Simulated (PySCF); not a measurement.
Structure problem from calculated spectra and properties.

Formula: C5H9ClSSi.

| Property | Result |
| --- | --- |
| Triplet | lowest triplet excitation (Tamm–Dancoff): 4.90 eV [TDA CAM-B3LYP/def2-SVPD] |
| Rotational structure | rotational constants A, B, C: 1.794, 0.725, 0.647 GHz [GFN2-xTB] |
| UV, strongest line | among the 8 lowest singlet transitions: S8 at 7.24 eV (171 nm, f = 0.046) [TDDFT CAM-B3LYP/def2-SVPD] |
| 13C NMR | chemical shifts (computed TMS as zero) by class: 84.3 (1 C), 81.3 (1 C), 19.9 (1 C), 13.1 (1 C), 9.1 (1 C) ppm [GIAO PBE0/pcSseg-1] |
| Polarisability | 116.0 au [CAM-B3LYP/def2-SVPD] |
| 1H NMR | chemical shifts (computed TMS as zero) by class: 5.95 (1 H), 3.61 (1 H), 3.34 (1 H), 1.88 (1 H), 1.23 (3 H), 1.12 (1 H), 0.91 (1 H) ppm [GIAO PBE0/pcSseg-1] |
| Dipole | 0.82 D [CAM-B3LYP/def2-SVPD] |

Electronic properties: PySCF, gas phase, density fitting. Levels stand in brackets. Isolated species at its GFN2-xTB geometry (one conformer only). NMR values are class means; diastereotopic atoms form classes of their own.

Question: Give a SMILES that accounts for the data.

Answer: Numbering: `[CH:1]#[C:2][CH2:3][S:4][Si@H:5]([Cl:6])[CH2:7][CH3:8]`. Its formula, C5H9ClSSi, gives 2 degrees of unsaturation: 0 rings and 2 π bonds in the structure found. 5 carbons fall into 5 classes; from least to most shielded: alkyne carbon [C2] (84.3 ppm), terminal alkyne carbon [C1] (81.3 ppm), sp3 carbon bound to sulfur [C3] (19.9 ppm), sp3 carbon bound to silicon [C7] (13.1 ppm), methyl carbon [C8] (9.1 ppm). Hydrogen classes from least to most shielded: 1 H on a chlorine-bound silicon, Si5 (5.95 ppm), 1 H on an sp3 carbon bound to sulfur, C3 (3.61 ppm), 1 H on an sp3 carbon bound to sulfur, C3 (3.34 ppm), 1 H on a terminal alkyne carbon, C1 (1.88 ppm), 3 H on a methyl carbon, C8 (1.23 ppm), 1 H on an sp3 carbon bound to silicon, C7 (1.12 ppm), 1 H on an sp3 carbon bound to silicon, C7 (0.91 ppm). The optimised geometry has point group C1 and is an asymmetric top. Structure: `C#CCS[Si@H](Cl)CC`. Computed isomers that give other values at the same levels: `C=C/C(C)=C(/Cl)S[SiH3]` (13C chemical shifts (computed TMS as zero) by class: 139.9 (1 C), 138.7 (1 C), 137.2 (1 C), 119.7 (1 C), 18.0 (1 C) ppm); `C=C/C(C)=C(\Cl)S[SiH3]` (13C chemical shifts (computed TMS as zero) by class: 140.9 (1 C), 137.0 (1 C), 136.9 (1 C), 119.2 (1 C), 17.0 (1 C) ppm); `C=C(Cl)[C@@H]1C[C@H]1S[SiH3]` (13C chemical shifts (computed TMS as zero) by class: 154.7 (1 C), 118.3 (1 C), 31.6 (1 C), 23.4 (1 C), 20.3 (1 C) ppm). The assignments are read from this structure; whether some other isomer fits the data as well wasn't checked. The mirror image fits equally.

The values belong to the conformer `[CH:1]#[C:2][CH2:3][S:4][Si@H:5]([Cl:6])[CH2:7][CH3:8]`: C2–C3–S4–Si5 -64°, C3–S4–Si5–Cl6 -49°, S4–Si5–C7–C8 175°.

Wall time of the runs with 17 atoms in the input: PBE0/pcSseg-1 NMR shielding (4 runs), 45 to 83 s each; TDDFT CAM-B3LYP/def2-SVPD, 1.8 min. They ran on one thread of Arm Neoverse N1 or Arm Neoverse V1. Each time covers all that its run computed. The hosts were shared with other jobs, which can slow a run.
